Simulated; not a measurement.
**Nudged elastic band run: B9H2N9O**

Input file:

```yaml
crystal:
  lattice:
    - [7.53, 0.0, 0.0]
    - [-3.765, 6.521171, 0.0]
    - [0.0, 0.0, 13.0]
  atoms:
    - { symbol: B, position: [-0.03305736, -0.00987071, 0.05687417] }
    - { symbol: "N", position: [0.18910097, 0.10129616, 0.05668376] }
    - { symbol: B, position: [-0.0330096, 0.32360202, 0.05712339] }
    - { symbol: "N", position: [0.18913829, 0.43463639, 0.056932] }
    - { symbol: B, position: [-0.03315247, 0.65687435, 0.05697592] }
    - { symbol: "N", position: [0.18911414, 0.76795533, 0.05711295] }
    - { symbol: B, position: [0.29964224, -0.01004058, 0.05782265] }
    - { symbol: "N", position: [0.5224549, 0.101292, 0.06022105] }
    - { symbol: B, position: [0.3002288, 0.32351944, 0.05705552] }
    - { symbol: "N", position: [0.52248313, 0.43465617, 0.05693305] }
    - { symbol: B, position: [0.30014319, 0.65674184, 0.05719247] }
    - { symbol: "N", position: [0.52247851, 0.76797008, 0.05741095] }
    - { symbol: B, position: [0.63387193, -0.01001063, 0.05787617] }
    - { symbol: "N", position: [0.85581251, 0.10129899, 0.05712641] }
    - { symbol: B, position: [0.63386311, 0.3241149, 0.0578807] }
    - { symbol: "N", position: [0.85581972, 0.43466112, 0.05700834] }
    - { symbol: B, position: [0.63367334, 0.6568192, 0.05704185] }
    - { symbol: "N", position: [0.85580042, 0.76797205, 0.05684115] }
    - { symbol: O, position: [0.48846104, 0.12664269, 0.31846208] }
    - { symbol: H, position: [0.49727817, 0.02139559, 0.35741219] }
    - { symbol: H, position: [0.50780892, 0.09967511, 0.24739825] }
basis:
  ecutwfc: 420.0
kpoints:
  mp_grid: { grid: [2, 2, 1] }
hamiltonian:
  xc: pbe
scf:
  occupations: { method: gaussian, width: 0.05 }
  lower_state_search: "off"
neb:
  images: 5
  f_tol: 0.03
  initial_path: idpp
  max_iterations: 33
  spring: 10.0
  final_atoms:
    - { symbol: B, position: [-0.03315246, -0.0097923, 0.05697592] }
    - { symbol: "N", position: [0.18911415, 0.10128868, 0.05711295] }
    - { symbol: B, position: [-0.03305735, 0.32346264, 0.05687417] }
    - { symbol: "N", position: [0.18910098, 0.43462951, 0.05668376] }
    - { symbol: B, position: [-0.03300959, 0.65693537, 0.05712339] }
    - { symbol: "N", position: [0.1891383, 0.76796974, 0.056932] }
    - { symbol: B, position: [0.3001432, -0.00992481, 0.05719247] }
    - { symbol: "N", position: [0.52247852, 0.10130343, 0.05741095] }
    - { symbol: B, position: [0.29964225, 0.32329277, 0.05782265] }
    - { symbol: "N", position: [0.52245491, 0.43462535, 0.06022105] }
    - { symbol: B, position: [0.30022881, 0.65685279, 0.05705552] }
    - { symbol: "N", position: [0.52248314, 0.76798952, 0.05693305] }
    - { symbol: B, position: [0.63367335, -0.00984745, 0.05704185] }
    - { symbol: "N", position: [0.85580043, 0.1013054, 0.05684115] }
    - { symbol: B, position: [0.63387194, 0.32332272, 0.05787617] }
    - { symbol: "N", position: [0.85581252, 0.43463234, 0.05712641] }
    - { symbol: B, position: [0.63386312, 0.65744825, 0.0578807] }
    - { symbol: "N", position: [0.85581973, 0.76799447, 0.05700834] }
    - { symbol: O, position: [0.48846105, 0.45997604, 0.31846208] }
    - { symbol: H, position: [0.49727818, 0.35472894, 0.35741219] }
    - { symbol: H, position: [0.50780893, 0.43300846, 0.24739825] }
  order_check: true
```

Launched with:

```bash
$ dft run input.yaml --threads 1 --pin off --max-ram 3072MiB --backend cpu --events-out ev --progress --plain --runs-dir out
```

Output, in part (warnings, iteration lines):

```
NEB end point (image 0): max|allowed force component| = 2.906e-2 eV/Å (the criterion of neb.relax_end_points is 1.000e-2)
NEB end point (image 6): max|allowed force component| = 2.905e-2 eV/Å (the criterion of neb.relax_end_points is 1.000e-2)
NEB iter   1: max|band force component| = 5.323e-1 eV/Å  barrier→ = 0.0395 eV  barrier← = 0.0395 eV  Δτ_max = 0.1014 Å  (49 SCF iters)
NEB iter   2: max|band force component| = 3.706e-1 eV/Å  barrier→ = 0.0267 eV  barrier← = 0.0267 eV  CI = image 3  Δτ_max = 0.0893 Å  (35 SCF iters)
NEB iter   3: max|band force component| = 1.489e-1 eV/Å  barrier→ = 0.0200 eV  barrier← = 0.0200 eV  CI = image 3  Δτ_max = 0.1131 Å  (33 SCF iters)
NEB iter   4: max|band force component| = 2.719e-2 eV/Å  barrier→ = 0.0187 eV  barrier← = 0.0187 eV  CI = image 3  CI's point: of a kind that is not told: the force calls were inconclusive, a negative curvature could not be distinguished from the path's own, the only one lies far off the path, or fixed occupations may fill a level only in part  Δτ_max = 0.0000 Å  (350 SCF iters)
```

The run converged. By the program's own check the climbing image is of a kind that is not told: the force calls were inconclusive, a negative curvature could not be distinguished from the path's own, the only one lies far off the path, or fixed occupations may fill a level only in part (lowest curvatures found: -0.04 and 0.00 eV/Å²). Limits of this set-up: slab without dipole correction, no dispersion correction for a molecule that may bind weakly.

Final band:

| image | path coordinate (Å) | energy (eV) |
| --- | --- | --- |
| 0 | 0.00 | 0.000 |
| 1 | 0.74 | 0.002 |
| 2 | 1.48 | 0.010 |
| 3 | 2.22 | 0.019 |
| 4 | 2.92 | 0.012 |
| 5 | 3.62 | 0.003 |
| 6 | 4.32 | 0.000 |

Run time: 9.6 min on 1 thread of Arm Neoverse V1, with other jobs on the host, peak memory 1.1 GiB.
